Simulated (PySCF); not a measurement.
## Orbital energies and ionisation energy

Compound: C₂H₁₁B₃N₄.
Structure used (PBE0-D3(BJ)/def2-SVP), in Å, numbered top down from 1:
```
atom  x, y, z in Å
C1    -2.0344   -0.9893   -1.1340
N2    -1.3192    0.0585   -0.4575
C3    -2.1584    1.1629   -0.0800
B4     0.0798   -0.0007   -0.1770
N5     0.8126    1.1280    0.3495
B6     2.2069    1.0932    0.6203
N7     2.9104   -0.1259    0.3823
B8     2.2514   -1.2838   -0.1305
N9     0.8594   -1.1962   -0.4011
H10   -2.6629   -0.5780   -1.9455
H11   -1.3475   -1.7052   -1.6047
H12   -2.7064   -1.5527   -0.4571
H13   -3.0550    0.8129    0.4648
H14   -2.5146    1.7421   -0.9543
H15   -1.6343    1.8538    0.5934
H16    0.3400    2.0115    0.4794
H17    2.7816    2.0755    1.0356
H18    3.9016   -0.1685    0.5736
H19    2.8569   -2.3153   -0.3242
H20    0.3996   -2.0361   -0.7235
```

Level: B3LYP/def2-SVPD (PySCF). Frontier orbitals with their largest atomic shares (Löwdin; up to four atoms above 4 %):

```
orbital  ε (eV)                            main atoms
 HOMO−3   -8.61  B6 18 %, B8 18 %, H17 16 %, H19 16 %
 HOMO−2   -7.87       N7 41 %, N2 9 %, B4 8 %, N5 8 %
 HOMO−1   -7.67      N9 34 %, N5 34 %, B6 8 %, B8 8 %
   HOMO   -6.15                                     ?
   LUMO    0.02    B4 20 %, C3 10 %, C1 10 %, B6 10 %
 LUMO+1    0.34    B8 26 %, B6 26 %, N7 13 %, N9 10 %
 LUMO+2    0.68    B8 22 %, B6 20 %, H18 16 %, C3 6 %
```

Question: What vertical ionisation energy does ΔSCF give, and how far is −ε(HOMO) from it?

Answer: ΔSCF: 8.05 eV (777 kJ/mol; threshold wavelength 154 nm); ⟨S²⟩ of the doublet left behind is 0.762, against 0.75 for a pure doublet. −ε(HOMO) is 6.15 eV, 1.90 eV below it. For the exact functional −ε(HOMO) would equal the first vertical ionisation energy; B3LYP (global hybrid, 20 % exact exchange) falls short of its own ΔSCF value by 24 %.

Question: On which atoms does the HOMO lie?

Answer: N2 (boron-bound nitrogen) 44 %, N5 (boron-bound nitrogen) 8 %, N9 (boron-bound nitrogen) 8 %, N7 (boron-bound nitrogen) 7 %. The HOMO−1 lies 1.52 eV lower.

Question: What total energies stand behind the ΔSCF value?

Answer: E(N) = -376.44716 Eh and E(N − 1) = -376.15124 Eh at the same geometry, 0.29592 Eh apart.

Question: What kinetic energy would electrons from this vertical process carry with He I light (21.218 eV)?

Answer: 21.22 − 8.05 = 13.17 eV.

Question: With α = 97.5 au, estimate the like-pair dispersion coefficient by London's formula C6 = (3/4)α²I.

Answer: I = 0.2959 Eh, so C6 ≈ 2110 au, a rough estimate.

Isolated species at its PBE0-D3(BJ)/def2-SVP geometry, gas phase.

These values come from a run that also computed excited states and ΔSCF ions. Time: 91 s of wall time; peak memory 1.1 GiB. Hardware: AMD EPYC 9B14, one thread, no GPU (shared host).
